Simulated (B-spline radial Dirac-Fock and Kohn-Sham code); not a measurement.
Total and shell-resolved photoionisation of Rf²⁺

System: the Rf²⁺ ion, configuration 1s2 2s2 2p6 3s2 3p6 3d10 4s2 4p6 4d10 4f14 5s2 5p6 5d10 5f14 6s2 6p6 7s2 (predicted ground configuration).

Input of the calculation (task.json; shells as n, l, electrons):

```json
{"items": [{
  "Z": 104,
  "q": 2,
  "cfg": [[1, 0, 2], [2, 0, 2], [2, 1, 6], [3, 0, 2], [3, 1, 6], [3, 2, 10], [4, 0, 2], [4, 1, 6], [4, 2, 10], [4, 3, 14], [5, 0, 2], [5, 1, 6], [5, 2, 10], [5, 3, 14], [6, 0, 2], [6, 1, 6], [7, 0, 2]],
  "A": 267,
  "rrms": 5.9532,
  "do": ["binding", "quiet", "photo"],
  "hv": [50.9, 60, 80, 100, 400, 539.0, 945.0, 1010.0, 6000, 9251.7, 15800.0, 40000, 49900.0, 80000.0, 100000, 109000.0]
}]}
```

Launch: `python xray_run.py task.json out`

These are calculated numbers from a radial finite-basis atomic code; the model is independent-particle photoionisation in a Dirac-Hartree-Slater potential with a Latter tail, all multipoles, thresholds from Dirac-Fock ΔSCF.

Computed thresholds (eV): K 156825.2, L1 31002.7, L2 29998.5, L3 22897.2, M1 8217.8, M2 7756.8, M3 6056.7, M4 5354.1, M5 5041.4, N1 2295.0, N2 2078.2, N3 1605.0, N4 1267.9, N5 1185.9, N6 740.9, N7 718.2, O1 572.1, O2 479.0, O3 354.7, O4 217.8, O5 199.3, O6 43.73, O7 40.84, P1 107.1, P2 75.19, P3 53.20, Q1 22.14.

```tsv
photon energy (eV)	total (b)	K (%)	L (%)	M (%)	N (%)	O (%)	P (%)	Q (%)
50.9	5.311e+06	–	–	–	–	97.7	–	2.3
60	1.148e+07	–	–	–	–	82.8	16.5	0.7
80	2.201e+07	–	–	–	–	88.1	11.7	0.2
100	2.551e+07	–	–	–	–	94.6	5.3	0.1
400	952900	–	–	–	–	91.6	8.1	0.3
539	1.041e+06	–	–	–	–	95.1	4.8	0.2
945	3.954e+06	–	–	–	83.3	16.1	0.6	0.0
1010	3.527e+06	–	–	–	82.8	16.6	0.6	0.0
6000	303700	–	–	66.9	26.7	6.0	0.4	0.0
9251.7	131600	–	–	73.6	21.0	4.9	0.4	0.0
15800	34350	–	–	73.3	20.9	5.2	0.6	0.0
40000	11860	–	73.5	19.4	5.5	1.4	0.2	0.0
49900	6759	–	73.9	19.1	5.4	1.4	0.2	0.0
80000	1990	–	74.3	18.7	5.3	1.4	0.2	0.0
100000	1108	–	74.4	18.6	5.3	1.4	0.2	0.0
109000	883.5	–	74.5	18.6	5.2	1.4	0.3	0.0
```
